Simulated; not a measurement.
Reaction (formal exchange of groups at the Se–C bond): `OC(O)[SeH]` + `C1CO1` → `[SeH]C1CO1` + `OCO`

Gas-phase electronic energies from the program, PBE0-D4/def2-TZVP geometries. CCSD(T)/CBS adds triple-zeta CCSD(T) − MP2 to the extrapolated MP2 energy (def2 sets, frozen cores). This one scheme is used for every species. Functionals use def2-TZVPP. For Se outer-core shells are correlated without core-valence functions, which leaves a few kJ/mol of doubt a bond. Scalar relativity is left out up to krypton. One conformer a species, not always the lowest.

| level | ΔE (eV) |
| --- | --- |
| ωB97M-V | -0.09 |
| CCSD/def2-TZVPP | -0.14 |

(1) What does CCSD(T)/CBS give? (Estimate.)

Largest T1 diagnostic among the species: 0.011.

Answers

(1) Computed: -0.10 eV. The listed levels differ from it by 0.01, -0.04 eV.

CCSD(T)/CBS has its own doubt, a few kJ/mol and more with outer-core shells, so smaller differences from it don't rank the levels.

Wall times of runs on species here: PBE0-D4/def2-TZVP vibrational analysis (3 runs), 15 s to 2.7 min each. They ran on 2 threads of AMD EPYC 9R45 or Intel Xeon 6975P-C (where recorded). Some shared hosts; development build.
